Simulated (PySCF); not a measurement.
Substituent chemical shifts

Parent skeleton `[SiH3:1][CH:2]=[C:3]([SiH3:4])[O:5][SiH3:6]`; one hydrogen on atom 6 is replaced by X. Hydrogens on one atom are averaged.

Isolated molecule, rapidly exchanging positions averaged, single conformer, relativity neglected. Shieldings: GIAO PBE0/pcSseg-1; geometry: GFN2-xTB; PySCF.

References, each an isolated molecule treated in the same way: $^{29}$Si (349.16 ppm), $^{13}$C (186.93 ppm), $^{1}$H (31.72 ppm) against TMS; H2O for $^{17}$O (336.08 ppm).

Parent (X = H): Si1 -91.5, C2 125.7, C3 173.0, Si4 -81.7, O5 129.2, Si6 -40.9, H(Si1) 4.10, H(C2) 5.75, H(Si4) 4.32 ppm. Effects are Δδ = δ(X) − δ(H), positive for deshielding.

Task: Order these by the shift of Si6, most shielded first.
A. X = CH2SiH3
B. X = NHCH3
C. X = CHO
D. X = PH2
E. X = CH2Cl
F. X = SSiH3

Result: C (-19.1 ppm), E (+4.1 ppm), B (+8.8 ppm), A (+12.7 ppm), F (+21.2 ppm), D (+23.1 ppm).

Task: Order these by the shift of C3, most shielded first.
A. X = CH2SiH3
B. X = SSiH3
C. X = NHCH3
D. X = OC2H5

Result: D (-3.0 ppm), B (-0.4 ppm), C (+1.4 ppm), A (+3.4 ppm).

Unscaled 17O shifts of doubly bonded oxygen tend to come out too high, by tens of ppm or more. Experimental scales use liquid or dissolved standards, which lie at an offset from isolated H2O (liquid H2O: subtract about 36 ppm).

Cost: 9 timed runs behind this (PBE0/pcSseg-1 NMR shielding; inputs of 16 to 23 atoms) needed 59 s to 2.3 min of wall time each (median 88 s), on one thread of Arm Neoverse N1. The hosts were shared with other jobs.
